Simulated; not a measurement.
Values are calculated unless marked as measured or tabulated.
All-electron atom: Mc I in [Rn] 5f14 6d10 7s2 7p3 (a chosen configuration; the ground configuration is not known).

Level of theory: Dirac Kohn-Sham, LDA (Slater exchange, Perdew-Wang correlation), spin-unpolarised, spherical densities, finite nucleus; open shells fill j = l - 1/2 first; Fermi nuclear charge, rms radius 6.1 fm (estimated from 0.836 A^(1/3) + 0.57 fm) (a radial shooting solver on a logarithmic mesh with Libxc functionals).

Energy parts (Ry):
part                        energy
total                 -101910.3958
kinetic                150158.5521
electron-nucleus      -286597.5445
Hartree                 35964.9811
exchange-correlation    -1436.3844

Orbitals (lengths in bohr, moments of r in powers of bohr):
| orbital | occ. | eigenvalue (Ry) | <r^4> | <r> | small-component weight |
|---|---|---|---|---|---|
| 1s1/2 | 2 | -15121.90 | 5.261e-08 | 0.009327 | 2.20e-01 |
| 2s1/2 | 2 | -3113.993 | 6.167e-06 | 0.03819 | 5.48e-02 |
| 2p1/2 | 2 | -3045.590 | 3.125e-06 | 0.02929 | 5.58e-02 |
| 2p3/2 | 4 | -2117.010 | 0.00001039 | 0.04325 | 4.11e-02 |
| 3s1/2 | 2 | -839.7667 | 0.0002243 | 0.1017 | 1.93e-02 |
| 3p1/2 | 2 | -803.9280 | 0.0001780 | 0.09360 | 1.95e-02 |
| 3p3/2 | 4 | -578.3771 | 0.0004218 | 0.1185 | 1.51e-02 |
| 3d3/2 | 4 | -519.7876 | 0.0002519 | 0.1008 | 1.50e-02 |
| 3d5/2 | 6 | -482.6173 | 0.0003114 | 0.1074 | 1.41e-02 |
| 4s1/2 | 2 | -243.1904 | 0.004201 | 0.2184 | 7.58e-03 |
| 4p1/2 | 2 | -225.1097 | 0.003989 | 0.2133 | 7.54e-03 |
| 4p3/2 | 4 | -160.2594 | 0.008341 | 0.2585 | 5.84e-03 |
| 4d3/2 | 4 | -131.6021 | 0.007808 | 0.2495 | 5.61e-03 |
| 4d5/2 | 6 | -121.4537 | 0.009272 | 0.2612 | 5.27e-03 |
| 4f5/2 | 6 | -83.89660 | 0.007410 | 0.2401 | 4.92e-03 |
| 4f7/2 | 8 | -80.88315 | 0.008023 | 0.2456 | 4.78e-03 |
| 5s1/2 | 2 | -64.95601 | 0.05946 | 0.4299 | 2.93e-03 |
| 5p1/2 | 2 | -56.66389 | 0.06381 | 0.4350 | 2.83e-03 |
| 5p3/2 | 4 | -37.64719 | 0.1318 | 0.5224 | 2.13e-03 |
| 5d3/2 | 4 | -25.44370 | 0.1696 | 0.5489 | 1.89e-03 |
| 5d5/2 | 6 | -22.80745 | 0.2029 | 0.5742 | 1.75e-03 |
| 5f5/2 | 6 | -8.27872 | 0.3892 | 0.6503 | 1.32e-03 |
| 5f7/2 | 8 | -7.69418 | 0.4286 | 0.6657 | 1.27e-03 |
| 6s1/2 | 2 | -12.69899 | 0.9643 | 0.8648 | 9.11e-04 |
| 6p1/2 | 2 | -9.57144 | 1.236 | 0.9141 | 8.17e-04 |
| 6p3/2 | 4 | -5.32965 | 3.010 | 1.137 | 5.43e-04 |
| 6d3/2 | 4 | -1.66989 | 8.729 | 1.425 | 3.44e-04 |
| 6d5/2 | 6 | -1.30770 | 12.05 | 1.531 | 2.98e-04 |
| 7s1/2 | 2 | -1.24185 | 36.80 | 2.091 | 1.58e-04 |
| 7p1/2 | 2 | -0.55855 | 94.22 | 2.560 | 1.02e-04 |
| 7p3/2 | 1 | -0.20459 | 495.9 | 3.779 | 4.21e-05 |

The highest occupied level is 7p3/2 at -2.784 eV. The density falls to 0.001 e/bohr^3 at r = 4.69 bohr. Summed over all electrons, <r^2> = 91.51 bohr^2, which gives a Langevin (diamagnetic) susceptibility term of -72.5 x 10^-6 cm^3/mol.

Run time: the run behind this took 0.22 s of wall time on one thread of Arm Neoverse V2. The host was shared, so the time is rough.
